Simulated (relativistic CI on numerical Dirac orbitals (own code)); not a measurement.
## Sg CII: computed level list

Computed by Dirac-Coulomb-Breit CI, separate exchange-only KLI orbitals for each configuration, QED by a radiative potential, unscaled Slater integrals (own radial code, finite nucleus).

Configuration list (outside the closed core 1s2): 2s2.2p, 2s.2p2, 2p3, 2s2.3s, 2s2.3p, 2s2.3d, 2p2.3s, 2p2.3p, 2s.2p.3s, 2p2.3d, 2s.2p.3p, 2s2.4s, 2s.2p.3d, 2s2.4p, 2s2.4d, 2s2.4f. Levels of other configurations are missing.

The lowest level is 2s2.2p 2P°_1/2, with 100 % of that term; Hund's rules for 2s2.2p give 2P° with J = 1/2, in agreement.

| No. | Configuration | Term | J | E (eV) | % | Next component (%) | Landé g |
| --- | --- | --- | --- | --- | --- | --- | --- |
| 1 | 2s2.2p | 2P° | 1/2 | 0.0 | 100 |  | 0.543 |
| 2 | 2s.2p2 | 4P | 1/2 | 517.5 | 46 | 33 2S | 1.901 |
| 3 | 2s2.2p | 2P° | 3/2 | 8449.0 | 99 | 1 2p3 2P° | 1.255 |
| 4 | 2s.2p2 | 4P | 3/2 | 8802.0 | 89 | 7 2D | 1.567 |
| 5 | 2s.2p2 | 2D | 5/2 | 8840.6 | 66 | 34 4P | 1.241 |
| 6 | 2s.2p2 | 2D | 3/2 | 8978.3 | 60 | 40 2P | 0.932 |
| 7 | 2s.2p2 | 2P | 1/2 | 8982.6 | 67 | 33 4P | 1.274 |
| 8 | 2p3 | 2P° | 3/2 | 9499.3 | 49 | 27 2D° | 1.259 |
| 9 | 2s.2p2 | 4P | 5/2 | 17277.9 | 66 | 34 2D | 1.377 |
| 10 | 2s.2p2 | 2S | 1/2 | 17466.8 | 67 | 21 4P | 1.871 |
| 11 | 2s.2p2 | 2P | 3/2 | 17468.7 | 57 | 33 2D | 1.130 |
| 12 | 2p3 | 4S° | 3/2 | 17855.3 | 56 | 44 2D° | 1.398 |
| 13 | 2p3 | 2D° | 5/2 | 17870.0 | 100 |  | 1.113 |
| 14 | 2p3 | 2P° | 1/2 | 17977.5 | 100 |  | 0.544 |
| 15 | 2s2.3s | 2S | 1/2 | 26372.7 | 98 | 1 2p2.3s 2S | 1.951 |
| 16 | 2p3 | 2P° | 3/2 | 26401.9 | 50 | 28 2D° | 1.252 |
| 17 | 2s2.3p | 2P° | 1/2 | 26528.4 | 96 | 2 2s.2p.3s 2P° | 0.623 |
| 18 | 2s.2p.3s | 4P° | 1/2 | 26706.8 | 87 | 12 2P° | 2.341 |
| 19 | 2s.2p.3s | 4P° | 3/2 | 26738.9 | 56 | 43 2P° | 1.461 |
| 20 | 2s.2p.3s | 2P° | 1/2 | 26810.3 | 96 | 2 4P° | 0.573 |
| 21 | 2s.2p.3p | 4D | 1/2 | 26833.4 | 72 | 22 2P | 0.199 |
| 22 | 2s.2p.3p | 4D | 3/2 | 26863.2 | 38 | 36 2D | 1.016 |
| 23 | 2s.2p.3p | 4P | 1/2 | 26972.5 | 44 | 32 2S | 1.834 |
| 24 | 2p2.3s | 4P | 1/2 | 27305.6 | 44 | 32 2S | 1.952 |
| 25 | 2p2.3p | 2P° | 1/2 | 27416.3 | 47 | 37 4D° | 0.616 |
| 26 | 2s2.3p | 2P° | 3/2 | 29027.3 | 99 | 1 2p2.3p 2P° | 1.299 |
| 27 | 2s2.3d | 2D | 3/2 | 29106.9 | 98 | 1 2p2.3d 2D | 0.766 |
| 28 | 2s.2p.3p | 4P | 3/2 | 29359.8 | 32 | 26 4D | 1.380 |
| 29 | 2s.2p.3p | 2D | 5/2 | 29394.4 | 43 | 40 4D | 1.266 |
| 30 | 2s.2p.3p | 2D | 3/2 | 29406.1 | 42 | 26 2P | 1.194 |
| 31 | 2s.2p.3p | 2P | 1/2 | 29411.2 | 45 | 29 2S | 1.353 |
| 32 | 2s.2p.3d | 4F° | 3/2 | 29426.1 | 65 | 17 2D° | 0.585 |
| 33 | 2s.2p.3d | 2F° | 5/2 | 29461.2 | 39 | 35 4F° | 0.948 |
| 34 | 2s.2p.3d | 2P° | 3/2 | 29481.5 | 30 | 27 2D° | 1.070 |
| 35 | 2s.2p.3d | 4D° | 1/2 | 29488.1 | 51 | 43 2P° | 0.463 |
| 36 | 2s2.3d | 2D | 5/2 | 29655.0 | 98 | 1 2p2.3d 2D | 1.168 |
| 37 | 2p2.3p | 2P° | 3/2 | 29934.4 | 35 | 18 4D° | 1.291 |
| 38 | 2s.2p.3d | 4P° | 5/2 | 29978.1 | 32 | 31 4D° | 1.281 |
| 39 | 2p2.3d | 2D | 3/2 | 29998.1 | 43 | 31 4F | 0.765 |
| 40 | 2s.2p.3d | 2F° | 7/2 | 30012.5 | 43 | 34 4F° | 1.182 |
| 41 | 2s.2p.3d | 2F° | 5/2 | 30029.0 | 43 | 29 2D° | 1.058 |
| 42 | 2s.2p.3d | 2P° | 3/2 | 30039.0 | 38 | 31 2D° | 1.151 |
| 43 | 2p2.3d | 2D | 5/2 | 30552.4 | 37 | 17 4D | 1.168 |
| 44 | 2s.2p.3s | 4P° | 5/2 | 35189.5 | 100 |  | 1.519 |
| 45 | 2s.2p.3s | 2P° | 3/2 | 35242.3 | 73 | 27 4P° | 1.343 |

Energies count from the lowest computed level; ° marks odd parity.

The mean weight of the leading LS term, summed over parents, in these 45 levels is 63 %, and that of the leading jj configuration (from the same eigenvectors) 99 %, so jj coupling describes them better and the LS labels are nominal.

At this charge energies of transitions that change n are usually good to better than 1 %, and those within a shell (Δn = 0) to a few per cent.

LS names give the leading component of a level, which can be under half, so a name can repeat, a term be missing and a line seem to break the LS rules.

Timing: the run behind this took 1 s on one thread (processor not recorded).
